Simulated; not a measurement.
The numbers below are computed, except where a source is named.
Correlation energies from several functionals, in hartree. Species: Hs+ [Rn] 5f14 6d5 7s2; Rb [Kr] 5s1; Mn2+ [Ar] 3d5; Ga3+ [Ar] 3d10; Cu [Ar] 3d10 4s1. Level of theory: non-relativistic Kohn-Sham, exchange-only LDA, spin-polarised, spherical densities, point nucleus (a radial shooting solver on a logarithmic mesh with Libxc functionals). Every spin shell is full or empty, so the densities are truly spherical. Functionals are evaluated on that one density, not self-consistently.

| functional | Hs+ | Rb | Mn2+ | Ga3+ | Cu |
|---|---|---|---|---|---|
| PW92 | -11.616 | -3.3423 | -1.9739 | -2.6230 | -2.5403 |
| VWN5 | -11.661 | -3.3574 | -1.9839 | -2.6356 | -2.5524 |
| PZ | -11.627 | -3.3404 | -1.9626 | -2.6188 | -2.5354 |
| Wigner | -5.7265 | -1.9266 | -1.1250 | -1.5076 | -1.5117 |
| PBE | -7.0189 | -1.7958 | -1.0029 | -1.3840 | -1.3379 |
| PBEsol | -7.8069 | -2.0525 | -1.1552 | -1.5816 | -1.5359 |
| P86 | -7.8533 | -2.0465 | -1.1339 | -1.5663 | -1.5213 |
| PW91 | -7.5046 | -1.9479 | -1.0959 | -1.5047 | -1.4530 |
| OP (B88) | -5.8497 | -1.7189 | -0.99619 | -1.3558 | -1.3161 |
| TPSS | -7.0127 | -1.7976 | -1.0061 | -1.3869 | -1.3405 |
| revTPSS | -7.0619 | -1.8249 | -1.0234 | -1.4059 | -1.3633 |
| SCAN | -7.0921 | -1.7974 | -1.0010 | -1.3836 | -1.3630 |
| r2SCAN | -7.0929 | -1.8123 | -1.0078 | -1.3914 | -1.3705 |
| B95 | -8.7938 | -2.1606 | -1.1892 | -1.6690 | -1.5956 |
| Tao-Mo | -6.8953 | -1.7162 | -0.94539 | -1.3215 | -1.2743 |

Time and hardware: 5 timed runs behind this took 0.16 to 0.36 s of wall time each (median 0.2 s), on one thread (processor not recorded).
